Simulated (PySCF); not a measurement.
# LrSCl, singlet: structure and spectrum

All numbers come from PBE0 in PySCF with Lr Stuttgart RSC 1997 with ECP60, S def2-SVP, Cl def2-SVP; scalar-relativistic core potentials, no spin–orbit coupling; density-fitted integrals.

The structure is a minimum.

- Point group: Cs
- Bond lengths: Lr–Cl 2.431 Å, Lr–S 2.293 Å
- Bond angles: Cl–Lr–S 112.5°
- Highest occupied level: -6.46 eV
- Principal quadrupole moments (Buckingham, traceless) about the centre of mass: -17.35, 6.05, 11.31 D Å
- Lowest empty level: -3.35 eV
- Enthalpy at 298.15 K above 0 K: 13.54 kJ/mol
- Rotational symmetry number: 1
- Dipole moment: 7.34 D
- Principal polarisabilities: 53.5, 63.4, 98.9 bohr³
- Rotational constants: 0.1855, 0.0648, 0.04803 cm⁻¹
- Heat capacity Cp at 298.15 K: 53.9 J/(mol K)
- Entropy at 298.15 K and 1 bar: 318.9 J/(mol K)
- Zero-point energy: 5.3 kJ/mol

Harmonic modes (masses in u: Lr 262.110, S 31.972, Cl 34.969):
| symmetry | ω (cm⁻¹) | IR (km/mol) | μ (u) | type |
| --- | --- | --- | --- | --- |
| a' | 100 | 5.5 | 37.04 | bend |
| a' | 333 | 45.6 | 39.23 | stretch |
| a' | 446 | 37.0 | 35.42 | stretch |

Charges (e):
| atom | Mulliken | Löwdin | polar tensor | Mayer order to Lr1 |
| --- | --- | --- | --- | --- |
| Lr1 | 0.57 | -0.46 | 1.34 | – |
| S2 | -0.30 | 0.22 | -0.74 | 2.45 |
| Cl3 | -0.27 | 0.24 | -0.60 | 1.26 |

Mulliken populations on Lr1 (electrons outside its core potential): s 4.58, p 12.37, d 11.35, f 14.13.

Formally Lr is in oxidation state +3, d0. The polar-tensor charge on Lr, 1.34, is far below the formal one.

Only a few start shapes were tried, so a lower isomer may exist. Spin–orbit coupling, left out here, can matter for elements this heavy.

The final relaxation and frequency run took of the order of 4 core-minutes on a shared host.
